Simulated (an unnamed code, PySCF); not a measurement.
Species: TeO, net charge 0, triplet state. 
Geometry from a B3LYP-D3(BJ)/def2-TZVP (unnamed code) optimisation:
SMILES: O=[Te]
```xyz
2

O      0.0000     0.0000    -1.5851
Te     0.0000     0.0000     0.2439
```
Charge 0, spin multiplicity 3.

Property: vertical electron affinity (to the doublet state of charge -1; a negative value means that the extra electron is unbound and the number depends on the basis; each state is the SCF solution reached for its spin; for the doublet T1 is 0.065; for the triplet the Hartree-Fock reference is unstable and T1 is 0.027), in eV. Cores are frozen in MP2, double hybrids, RPA and coupled cluster. Open shells: UHF or UKS. Spin-orbit coupling is left out. The frozen core is the preceding noble-gas configuration, with the filled d and f shells of earlier blocks. Elements after Kr use the def2 effective core potentials (scalar-relativistic). Anions need diffuse functions: plain sets have none, and the def2-D sets add few, on some elements no p functions. 

| level | program | vertical electron affinity (eV) |
|---|---|---|
| RI-HF/def2-TZVPPD | unnamed code | 0.93 |
| PBE/def2-TZVPD | unnamed code | 1.44 |
| PBE0/def2-TZVPD | unnamed code | 1.53 |
| BHLYP/def2-TZVPD | unnamed code | 1.59 |
| M06-2X/def2-TZVPD | PySCF | 1.53 |
| CAM-B3LYP/def2-TZVPD | unnamed code | 1.65 |
| wB97M-V/def2-TZVPD | unnamed code | 1.58 |
| RI-MP2/def2-TZVPPD | unnamed code | 1.61 |
| RI-MP2/def2-QZVPPD | unnamed code | 1.73 |
| CCSD/def2-SVPD | unnamed code | 1.33 |
| CCSD/def2-TZVPPD | unnamed code | 1.42 |
| CCSD/def2-QZVPPD | unnamed code | 1.53 |
| CCSD(T)/def2-SVPD | unnamed code | 1.27 |
| CCSD(T)/def2-TZVPPD | unnamed code | 1.37 |
